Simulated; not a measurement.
Computed with an electronic-structure code on PBE0-D4/def2-TZVP structures; ΔE is electronic, products minus reactants. CCSD(T)/CBS adds triple-zeta CCSD(T) − MP2 to the extrapolated MP2 energy (def2 sets, frozen cores). Double bonds are as drawn, so ΔE can hold a change between cis and trans. DFT in def2-TZVPP. B3LYP here is the variant with VWN-RPA as its local correlation; programs differ in this. def2 core potentials past Kr. For Ge, In outer-core shells are correlated without core-valence functions, which leaves a few kJ/mol of doubt a bond. Scalar relativity is left out up to krypton. One conformer a species, not always the lowest.

Consider the redistribution: `[CH3][InH][CH2]F` + `F/C=[CH]/[GeH3]` → `[CH3][InH]/[CH]=C\F` + `F[CH2][GeH3]`.

`[CH3][InH][CH2]F`:

Z-matrix (Å, degrees):
```
C
In 1 2.149
H 1 1.092 2 110.1
H 1 1.092 2 110.0 3 118.5
H 1 1.089 2 110.7 3 -120.8
C 2 2.186 1 119.0 3 121.4
H 2 1.734 1 122.9 3 -58.7
F 6 1.395 2 111.1 1 -0.0
H 6 1.095 2 111.4 1 120.2
H 6 1.095 2 111.3 1 -120.2
```

`F/C=[CH]/[GeH3]`:

Z-matrix (Å, degrees):
```
Ge
C 1 1.931
H 1 1.537 2 110.3
H 1 1.537 2 108.4 3 120.1
H 1 1.537 2 110.3 3 -119.9
C 2 1.320 1 121.1 3 -120.4
H 2 1.086 1 120.6 3 59.6
F 6 1.338 2 122.6 1 -180.0
H 6 1.086 2 126.1 1 0.0
```

`[CH3][InH]/[CH]=C\F`:

```xyz
11

C     0.450    1.333    1.515
In   -0.961    0.724    0.018
C    -0.578   -0.956   -1.257
C     0.512   -1.698   -1.202
F     1.506   -1.464   -0.325
H     1.313    0.670    1.522
H    -0.023    1.323    2.500
H     0.782    2.355    1.319
H    -2.466    1.534   -0.253
H    -1.292   -1.264   -2.015
H     0.757   -2.557   -1.821
```

`F[CH2][GeH3]`:

Z-matrix (Å, degrees):
```
C
Ge 1 1.975
F 1 1.386 2 110.3
H 1 1.094 2 110.7 3 119.9
H 1 1.094 2 110.7 3 -119.8
H 2 1.539 1 108.3 3 179.9
H 2 1.535 1 109.6 3 -60.5
H 2 1.535 1 109.6 3 60.3
```

| level | ΔE (kJ/mol) | difference from CCSD(T)/CBS |
| --- | --- | --- |
| r2SCAN-D4 | -15.1 | 1.1 |
| PBE0-D4 | -14.4 | 1.8 |
| B2PLYP | -15.5 | 0.7 |
| PBE | -12.3 | 3.9 |
| PBE0 | -13.6 | 2.6 |
| B3LYP | -13.5 | 2.7 |
| MP2/def2-TZVPP | -18.0 | -1.8 |
| CCSD/def2-TZVPP | -16.5 | -0.3 |
| CCSD(T)/def2-TZVPP | -16.8 | -0.6 |
| MP2/def2-QZVPP | -17.6 | -1.4 |
| CCSD(T)/CBS | -16.2 | 0 |

Largest T1 diagnostic among the species: 0.013.

CCSD(T)/CBS has its own doubt, a few kJ/mol and more with outer-core shells, so smaller differences from it don't rank the levels.

Wall-clock times of runs on species here (8 to 11 atoms): PBE0-D4/def2-TZVPP single point (4 runs), 1.7 to 4.2 s each; r2SCAN-D4/def2-TZVPP single point (4 runs), 3 to 6.5 s each; MP2/def2-QZVPP single point (4 runs), 12 to 27 s each; PBE0-D4/def2-TZVP relaxation (4 runs), 13 s to 2.5 min each; CCSD(T)/def2-TZVPP single point (4 runs), 64 s to 5.1 min each; PBE0-D4/def2-TZVP vibrational analysis (2 runs), 85 s to 3.4 min each. They ran on 2 to 4 threads of Arm Neoverse V1 or Arm Neoverse V2. The hosts were shared, and the program was a development build.
